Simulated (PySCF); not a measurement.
A PySCF script (with the pyscf-properties extension) for the NMR shieldings of `C[Si@H]1N(C)C[Si@@H](Cl)C1`, C$_{4}$H$_{12}$ClNSi$_{2}$, on a GFN2-xTB geometry:

```python
import basis_set_exchange as bse
import numpy as np
from pyscf import gto, dft
from pyscf.prop import nmr

atoms = """
C     0.257232    1.164765    1.901016
N    -0.096753    0.288975    0.815758
C    -1.263226   -0.526246    1.083326
Si   -1.609015   -1.643434   -0.426496
Cl   -3.430510   -1.237906   -1.206540
C    -0.191887   -1.136880   -1.567854
Si    0.984024   -0.140742   -0.448041
C     1.692975    1.419455   -1.257790
H     1.105654    1.778401    1.611603
H    -0.583344    1.820697    2.147820
H     0.524527    0.602151    2.804098
H    -1.099647   -1.130509    1.986978
H    -2.110223    0.133501    1.309218
H    -1.597773   -3.057956   -0.044311
H     0.315528   -1.991703   -2.003063
H    -0.545590   -0.532234   -2.399549
H     2.102363   -1.018880   -0.030903
H     2.220575    1.170143   -2.172049
H     0.917405    2.137602   -1.505018
H     2.402538    1.911478   -0.601237
"""
names = dict.fromkeys(["C", "N", "Si", "Cl", "H"], "pcSseg-1")
basis = {el: gto.basis.parse(bse.get_basis(n, elements=[el], fmt="nwchem")) for el, n in names.items()}
mol = gto.M(atom=atoms, basis=basis, charge=0, verbose=0)
mf = dft.RKS(mol, xc="PBE0")
mf.grids.level = 2
mf.grids.alignment = dft.numint.BLKSIZE   # the property module wants whole blocks of grid points
mf.conv_tol = 1e-9
mf.kernel()

calc = nmr.RKS(mf)   # GIAO
C = mf.mo_coeff
Co = C[:, mf.mo_occ > 0]
resp = mf.gen_response(singlet=True, hermi=2)
def vind(x):   # induced exchange potential for any number of trial vectors
    d = np.einsum("pi,xij,qj->xpq", C, 2 * x.reshape(-1, C.shape[1], Co.shape[1]), Co, optimize=True)
    return np.einsum("xpq,pi,qj->xij", resp(d - d.transpose(0, 2, 1)), C, Co, optimize=True).ravel()
mo1, _ = nmr.rhf.solve_mo1(calc, with_cphf=vind)
sigma = calc.kernel(mo1)
for i, s in enumerate(sigma):   # ppm
    print("%2d %-2s %9.2f" % (i, mol.atom_pure_symbol(i), np.trace(s) / 3))
```

Q: Give the expected output.

A: 
```
 0 C     146.91
 1 N     236.66
 2 C     138.55
 3 Si    333.81
 4 Cl    958.49
 5 C     185.16
 6 Si    352.42
 7 C     187.88
 8 H      28.87
 9 H      29.17
10 H      29.26
11 H      29.14
12 H      29.25
13 H      26.20
14 H      31.41
15 H      31.54
16 H      26.66
17 H      31.64
18 H      31.61
19 H      31.17
```

These numbers come from an equivalent density-fitted implementation of the same equations, which agrees with the script to about 0.01 ppm for H and up to a few tenths of a ppm for heavy atoms, so last digits may differ.

Q: Turn these shieldings into chemical shifts. Scale: ¹³C (186.93 ppm) and ²⁹Si (349.16 ppm) and ¹H (31.72 ppm) against TMS; NH3 for ¹⁵N (267.73 ppm); HCl for ³⁵Cl (949.78 ppm) (reference shieldings calculated alike).

A: Averaging equivalent atoms: C 2: 48.4; C 0: 40.0; C 5: 1.8; C 7: -1.0; N 1: 31.1; Si 3: 15.4; Si 6: -3.3; Cl 4: -9; H 13: 5.52; H 16: 5.06; H 8/9/10: 2.62; H 11: 2.58; H 12: 2.46; H 14: 0.31; H 17/18/19: 0.24; H 15: 0.18 ppm. Experimental scales use liquid or dissolved standards, which lie at an offset from isolated NH3 (liquid NH3: subtract about 20 ppm).

Size and cost of the density-fitted run: 217 basis functions, 49 s wall time on 1 thread of an Arm Neoverse V1, shared host; peak memory 0.99 GiB.
